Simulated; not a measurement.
Po14+, configuration [Xe] 4f14 5d2. Calculated with a radial shooting solver on a logarithmic mesh with Libxc functionals: scalar-relativistic Kohn-Sham, SCAN, spin-polarised, spherical densities, finite nucleus; open shells are filled with parallel spins first (spin-orbit coupling, left out, can overturn this in heavy ions); meta-GGA in the generalised Kohn-Sham scheme; Fermi nuclear charge, rms radius 5.5628 fm.

Normalised radial functions P(r) = r R(r), r in bohr:

```
   r/bohr * 5s up (the largest magnitude, 1.36, reaches the edge; | marks zero)
0.0007903                             | *
0.0009127                             | *
 0.001054                             | *
 0.001208                             | *
 0.001395                             |  *
 0.001611                             |  *
 0.001845                             |  *
 0.002131                             |  *
 0.002461                             |   *
  0.00282                             |   *
 0.003256                             |   *
 0.003761                             |    *
 0.004309                             |    *
 0.004976                             |    *
 0.005747                             |    *
 0.006584                             |    *
 0.007604                             |    *
 0.008781                             |    *
  0.01006                             |   *
  0.01162                             |   *
  0.01342                             |  *
  0.01537                             | *
  0.01775                             *
   0.0205                            *|
  0.02349                          *  |
  0.02713                        *    |
  0.03133                       *     |
   0.0359                      *      |
  0.04146                     *       |
  0.04788                      *      |
  0.05485                       *     |
  0.06335                          *  |
  0.07316                             *
  0.08382                             |   *
   0.0968                             |       *
   0.1118                             |         *
   0.1281                             |          *
   0.1479                             |        *
   0.1708                             |   *
   0.1957                           * |
    0.226                    *        |
    0.261               *             |
   0.2991             *               |
   0.3454                *            |
   0.3989                       *     |
    0.457                             |   *
   0.5278                             |              *
   0.6095                             |                      *
   0.6983                             |                          *
   0.8064                             |                          *
   0.9314                             |                      *
    1.067                             |                *
    1.232                             |          *
    1.423                             |     *
     1.63                             |  *
    1.883                             |*
    2.175                             *
    2.491                             *
    2.877                             *
    3.323                             *
    3.807                             *
    4.397                             *
```

5s up: eigenvalue -426.91 eV, 4 radial nodes at r = 0.0180, 0.0728, 0.188, 0.432 bohr, <r> = 0.781 bohr, 90 % of the charge inside 1.10 bohr.

Run time: the calculation behind this took 0.26 s on one thread (processor not recorded).
